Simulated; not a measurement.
Input (PBE0/def2-TZVP):

Input:
```yaml
crystal:
  periodic: [false, false, false]
  atoms:
    - {symbol: Mn, position_ang: [-0.00000000, -0.00000000, -0.48685276]}
    - {symbol: F, position_ang: [0.00000000, 0.00000000, 1.35236876]}
basis:
  gaussian:
    orbitals: def2-TZVP
hamiltonian:
  xc: {name: PBE0}
magnetization: {spin_polarized: true, initial_magnetization: 6}
relax: {f_tol: 0.003, max_steps: 100}
```

Output:

```
Functional definition: PBE0
integrals: 0.02 GiB planned
666 factors; their error is unknown
mean field: 0.25 GiB planned
mean field evaluation 1: about -34027.7677 eV, gradient 2.9e1 eV
mean field evaluation 2: about -34026.4507 eV, gradient 4.3e1 eV
mean field evaluation 4: about -34030.7173 eV, gradient 2.6e0 eV
mean field evaluation 8: about -34030.8537 eV, gradient 6.8e-2 eV
mean field evaluation 16: about -34030.8537 eV, gradient 1.9e-5 eV
mean field -34030.85374337 eV, -1250.6108081278 hartree, gradient 1.9e-5 eV, S^2 12.002727; 0 other end points of the search recorded, 0 dependent functions left out
the calculation of the forces begins
reference -34030.85377815 eV, -1250.6108094058 hartree; 20, 14 occupied and 56, 62 virtual orbitals, 666 factors
relax step   1: F+E_penalty+E_count = -34030.85374337 eV  Δ(F+E_penalty+E_count) = +0.000e0 eV  max|allowed force component| = 1.696e-1 eV/Å  Δτ_max = 0.0000 Å  (27 SCF iters, accepted)
these checks for a lower state are left out or cut short: starts, cluster_reference, orbital_swaps, neighbouring_geometries, increment
integrals: 0.02 GiB planned
666 factors; their error is unknown
mean field: 0.25 GiB planned
mean field -34030.85431199 eV, -1250.6108290242 hartree, gradient 1.3e-5 eV, S^2 12.002733; 0 other end points of the search recorded, 0 dependent functions left out
the calculation of the forces begins
reference -34030.85434674 eV, -1250.6108303011 hartree; 20, 14 occupied and 56, 62 virtual orbitals, 666 factors
relax step   2: F+E_penalty+E_count = -34030.85431199 eV  Δ(F+E_penalty+E_count) = -5.686e-4 eV  max|allowed force component| = 8.391e-2 eV/Å  Δτ_max = 0.0022 Å  (26 SCF iters, accepted)
these checks for a lower state are left out or cut short: starts, cluster_reference, orbital_swaps, neighbouring_geometries, increment
integrals: 0.02 GiB planned
666 factors; their error is unknown
mean field: 0.25 GiB planned
mean field -34030.85449248 eV, -1250.6108356571 hartree, gradient 1.3e-5 eV, S^2 12.002739; 0 other end points of the search recorded, 0 dependent functions left out
the calculation of the forces begins
reference -34030.85452720 eV, -1250.6108369329 hartree; 20, 14 occupied and 56, 62 virtual orbitals, 666 factors
relax step   3: F+E_penalty+E_count = -34030.85449248 eV  Δ(F+E_penalty+E_count) = -1.805e-4 eV  max|allowed force component| = 1.286e-3 eV/Å  Δτ_max = 0.0022 Å  (25 SCF iters, accepted)
integrals: 0.02 GiB planned
666 factors; their error is unknown
mean field: 0.25 GiB planned
mean field evaluation 32: about -34030.8545 eV, gradient 1.3e-5 eV
mean field -34030.85449248 eV, -1250.6108356571 hartree, gradient 1.3e-5 eV, S^2 12.002739; 1 other end points of the search recorded, 0 dependent functions left out
the calculation of the forces begins
reference -34030.85452720 eV, -1250.6108369329 hartree; 20, 14 occupied and 56, 62 virtual orbitals, 666 factors
Total energy: -34030.85452720 eV, -1250.6108369329 hartree
Atom 0 at    -0.000000     0.000000    -0.482437 Å, force    -0.000000    -0.000000    -0.001286 eV/Å
Atom 1 at     0.000000    -0.000000     1.347953 Å, force     0.000000     0.000000     0.001286 eV/Å
Dipole moment:    -0.000000     0.000000    -0.615462 e Å
```

The spin state was set by rule; other spins were not relaxed.
